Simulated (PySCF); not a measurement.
Atom-mapped SMILES (the numbers label the heavy atoms): `[CH2:1]=[CH:2][CH2:3][CH:4]([GeH3:5])[GeH3:6]`. Hydrogens are named by the atom that carries them. Ha(C1) is cis to C3; Hb(C1) is trans to C3.

Geometry: PBE0-D3(BJ)/def2-SVP; GIAO absolute shieldings from PySCF, gas phase, non-relativistic, averaged over equivalent atoms.

At CAM-B3LYP/pcSseg-1 (210 basis functions, 52 s wall time on 1 thread of an Arm Neoverse V2, shared host):
| atoms | σ (ppm) |
| --- | --- |
| C2 | 30.4 |
| C1 | 57.8 |
| C3 | 143.0 |
| C4 | 175.3 |
| Ge5/Ge6 | 1520.0 |
| H(C2) | 25.22 |
| Ha(C1) | 25.99 |
| Hb(C1) | 26.14 |
| H(Ge5)/H(Ge6) | 27.44 |
| H(C3) | 29.23 |
| H(C4) | 31.06 |

What do these become at PBE0/pcSseg-1?

Results:


```tsv
atoms	σ at PBE0/pcSseg-1	change
C2	35.7	+5.3
C1	61.6	+3.8
C3	144.6	+1.6
C4	177.2	+1.9
Ge5/Ge6	1532.9	+12.9
H(C2)	25.11	-0.11
Ha(C1)	25.88	-0.11
Hb(C1)	26.01	-0.13
H(Ge5)/H(Ge6)	27.33	-0.11
H(C3)	29.09	-0.14
H(C4)	30.88	-0.18
```

The largest change is at Ge5/Ge6 (germanium bonded to C, 3 H). Cost: 210 basis functions, 37 s wall time on 1 thread of an Arm Neoverse V2, shared host. The order of the carbon signals is the same at both levels.

Relativistic effects, spin–orbit coupling among them, are left out; they matter for Ge and for the light atoms bonded to it.
